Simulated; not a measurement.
Ba2+, 54 electrons, occupied as [Kr] 4d10 5s2 5p4 6p2 (not the ground configuration).

Calculated with a radial shooting solver on a logarithmic mesh with Libxc functionals: scalar-relativistic Kohn-Sham, BLYP, spin-polarised, spherical densities, point nucleus; open shells are filled with parallel spins first (spin-orbit coupling, left out, can overturn this in heavy ions).

Energy parts (Ry):
total: -16267.9695
kinetic: 17175.2130
electron-nucleus: -39267.7556
Hartree: 6219.3390
exchange-correlation: -394.7660

Orbitals (lengths in bohr, moments of r in powers of bohr; <r^-3> diverges for s and p1/2):
1s up: occ. 1; eigenvalue (Ry) -2740.845; <r^2> 0.0008883
1s down: occ. 1; eigenvalue (Ry) -2740.834; <r^2> 0.0008883
2s up: occ. 1; eigenvalue (Ry) -434.7805; <r^2> 0.01421
2s down: occ. 1; eigenvalue (Ry) -434.7749; <r^2> 0.01421
2p up: occ. 3; eigenvalue (Ry) -390.0866; <r^2> 0.01129; <r^-3> 7029
2p down: occ. 3; eigenvalue (Ry) -390.0773; <r^2> 0.01129; <r^-3> 7029
3s up: occ. 1; eigenvalue (Ry) -93.21168; <r^2> 0.09742
3s down: occ. 1; eigenvalue (Ry) -93.20223; <r^2> 0.09741
3p up: occ. 3; eigenvalue (Ry) -78.88644; <r^2> 0.09747; <r^-3> 1382
3p down: occ. 3; eigenvalue (Ry) -78.87570; <r^2> 0.09746; <r^-3> 1382
3d up: occ. 5; eigenvalue (Ry) -58.07532; <r^2> 0.08388; <r^-3> 190.0
3d down: occ. 5; eigenvalue (Ry) -58.06495; <r^2> 0.08387; <r^-3> 190.0
4s up: occ. 1; eigenvalue (Ry) -19.74058; <r^2> 0.5119
4s down: occ. 1; eigenvalue (Ry) -19.71917; <r^2> 0.5117
4p up: occ. 3; eigenvalue (Ry) -15.11656; <r^2> 0.5816; <r^-3> 289.8
4p down: occ. 3; eigenvalue (Ry) -15.09453; <r^2> 0.5807; <r^-3> 289.8
4d up: occ. 5; eigenvalue (Ry) -8.40415; <r^2> 0.7411; <r^-3> 32.05
4d down: occ. 5; eigenvalue (Ry) -8.37519; <r^2> 0.7364; <r^-3> 32.16
5s up: occ. 1; eigenvalue (Ry) -4.16358; <r^2> 2.800
5s down: occ. 1; eigenvalue (Ry) -4.03174; <r^2> 2.809
5p up: occ. 3; eigenvalue (Ry) -2.97927; <r^2> 3.631; <r^-3> 45.91
5p down: occ. 1; eigenvalue (Ry) -2.84953; <r^2> 3.683; <r^-3> 45.49
6p up: occ. 2; eigenvalue (Ry) -0.95262; <r^2> 18.90; <r^-3> 8.868

The highest occupied level is 6p up at -12.961 eV. The density falls to 0.001 e/bohr^3 at r = 5.31 bohr. Summed over all electrons, <r^2> = 71.60 bohr^2, which gives a Langevin (diamagnetic) susceptibility term of -56.7 x 10^-6 cm^3/mol.

Run time: the calculation behind this took 0.31 s of wall time on one thread (processor not recorded).
